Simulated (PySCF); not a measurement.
# Two-photon absorption: SMILES N#Cc1cccc(C=O)c1, C$_{8}$H$_{5}$NO

Geometry:
```
atom   x (Å)   y (Å)   z (Å)
  N1   3.891  -1.257  -0.075
  C2   2.818  -0.817  -0.072
  C3   1.495  -0.266  -0.068
  C4   1.318   1.128  -0.004
  C5   0.038   1.670   0.000
  C6  -1.071   0.829  -0.059
  C7  -0.901  -0.557  -0.122
  C8  -2.082  -1.453  -0.185
  O9  -2.016  -2.654  -0.242
 C10   0.382  -1.108  -0.126
 H11   2.195   1.776   0.041
 H12  -0.092   2.753   0.049
 H13  -2.082   1.248  -0.056
 H14  -3.069  -0.924  -0.176
 H15   0.490  -2.194  -0.176
```

Computed with TDDFT CAM-B3LYP/aug-cc-pVDZ excited states, vertical, gas phase in PySCF. Geometry: PBE0-D3(BJ)/def2-SVP.

(1) Give the one- and two-photon strengths of the lowest singlets.

Answers

(1) δ for parallel linear polarisation; σ at the peak of a Lorentzian of half width 0.1 eV, single beam; Ω is circular over linear.
| state | E (eV) | f | photon λ (nm) | δ (au) | σ (GM) | Ω | main |
| --- | --- | --- | --- | --- | --- | --- | --- |
| S1 | 3.83 | 0.000 | 648 | 0.11 | 0.00 | 1.50 | HOMO−1→LUMO 0.83 |
| S2 | 4.87 | 0.009 | 509 | 25.6 | 0.22 | 1.37 | HOMO→LUMO 0.50, HOMO−2→LUMO+1 0.21 |
| S3 | 5.39 | 0.118 | 460 | 91.7 | 0.98 | 0.94 | HOMO−2→LUMO 0.58, HOMO→LUMO 0.19 |
| S4 | 5.92 | 0.000 | 419 | 0.15 | 0.00 | 1.50 | HOMO−1→LUMO+1 0.91 |
| S5 | 5.97 | 0.660 | 416 | 103 | 1.35 | 0.48 | HOMO→LUMO+1 0.65, HOMO−2→LUMO 0.20 |
| S6 | 6.21 | 0.321 | 400 | 11.1 | 0.16 | 1.24 | HOMO−2→LUMO+1 0.64, HOMO→LUMO 0.25 |

Among these, the strongest one-photon state is S5, the strongest two-photon state S5, with a dipole change of 1.3 D (relaxed, norm of the difference vector).

Timing: the PySCF run behind this (15 atoms in its input) took 2.8 min (wall time) on one thread of Arm Neoverse N1. The host was shared with other jobs.
